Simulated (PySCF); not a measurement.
## ²⁹Si chemical shifts

PySCF 2.14.0 with density-fitted response routines calculation with geometry: GFN2-xTB and shieldings: GIAO PBE0/pcSseg-1; no relativistic terms, equivalent nuclei averaged, a single conformation, no solvent model.

Shieldings were converted by a linear fit to measured shifts: ²⁹Si (scatter 8.9 ppm rms, 25.8 ppm with the 6 outliers that the fit left out vs TMS, solution or neat liquid). A few per cent of atoms miss by over 2 rms, more outside the fitted compound classes.

(1) Give the ²⁹Si shifts of `[SiH3]/C=C(/[SiH3])C1CC(=S)C1`, `C=C(Cl)[C@@H]1C[C@@H]1S[SiH3]`, `C[SiH2][SiH2]N[SiH3]`, `CN([SiH3])[SiH2][SiH3]`, `CCO[C@@H]([SiH3])O[SiH2]S`, `[SiH3]NC[SiH2][SiH3]`, `C[SiH2]N[SiH2][SiH3]`.

(2) Order these by ²⁹Si shift, lowest first.
A. C[SiH2]COC(F)(F)CF
B. C=C/C(C)=C(\Cl)S[SiH3]
C. Cl[Si@H]1SCC12CCC2
D. C=C/C=C(\C)S[SiH2]Cl

Answers

(1) 
| compound | environment | δ (ppm) |
| --- | --- | --- |
| [SiH3:1]/[CH:2]=[C:3](/[SiH3:4])[CH:5]1[CH2:6][C:7](=[S:8])[CH2:9]1 | Si4: silicon bonded to C, 3 H | -72.2 |
| [SiH3:1]/[CH:2]=[C:3](/[SiH3:4])[CH:5]1[CH2:6][C:7](=[S:8])[CH2:9]1 | Si1: silicon bonded to C, 3 H | -82.3 |
| C=C(Cl)[C@@H]1C[C@@H]1S[SiH3] | silicon bonded to S, 3 H | -53.3 |
| [CH3:1][SiH2:2][SiH2:3][NH:4][SiH3:5] | Si3: silicon bonded to N, Si, 2 H | -45.5 |
| [CH3:1][SiH2:2][SiH2:3][NH:4][SiH3:5] | Si5: silicon bonded to N, 3 H | -52.1 |
| [CH3:1][SiH2:2][SiH2:3][NH:4][SiH3:5] | Si2: silicon bonded to C, Si, 2 H | -74.2 |
| [CH3:1][N:2]([SiH3:3])[SiH2:4][SiH3:5] | Si4: silicon bonded to N, Si, 2 H | -34.5 |
| [CH3:1][N:2]([SiH3:3])[SiH2:4][SiH3:5] | Si3: silicon bonded to N, 3 H | -44.1 |
| [CH3:1][N:2]([SiH3:3])[SiH2:4][SiH3:5] | Si5: silicon bonded to Si, 3 H | -113.8 |
| [CH3:1][CH2:2][O:3][C@@H:4]([SiH3:5])[O:6][SiH2:7][SH:8] | Si7: silicon bonded to O, S, 2 H | -20.9 |
| [CH3:1][CH2:2][O:3][C@@H:4]([SiH3:5])[O:6][SiH2:7][SH:8] | Si5: silicon bonded to C, 3 H | -67.6 |
| [SiH3:1][NH:2][CH2:3][SiH2:4][SiH3:5] | Si1: silicon bonded to N, 3 H | -50.8 |
| [SiH3:1][NH:2][CH2:3][SiH2:4][SiH3:5] | Si4: silicon bonded to C, Si, 2 H | -67.0 |
| [SiH3:1][NH:2][CH2:3][SiH2:4][SiH3:5] | Si5: silicon bonded to Si, 3 H | -107.0 |
| [CH3:1][SiH2:2][NH:3][SiH2:4][SiH3:5] | Si2: silicon bonded to C, N, 2 H | -32.4 |
| [CH3:1][SiH2:2][NH:3][SiH2:4][SiH3:5] | Si4: silicon bonded to N, Si, 2 H | -50.9 |
| [CH3:1][SiH2:2][NH:3][SiH2:4][SiH3:5] | Si5: silicon bonded to Si, 3 H | -103.1 |

(2) B (-60.3 ppm, silicon bonded to S, 3 H), A (-42.5 ppm, silicon bonded to 2 C, 2 H), D (-16.2 ppm, silicon bonded to Cl, S, 2 H), C (13.2 ppm, silicon bonded to C, Cl, S, H, in a 4-membered ring).

Cost: 11 timed runs behind this (PBE0/pcSseg-1 NMR shielding; inputs of 16 to 21 atoms) needed 17 to 99 s of wall time each (median 67 s), on one thread of various Arm Neoverse processors. The hosts were shared, so the times are rough.
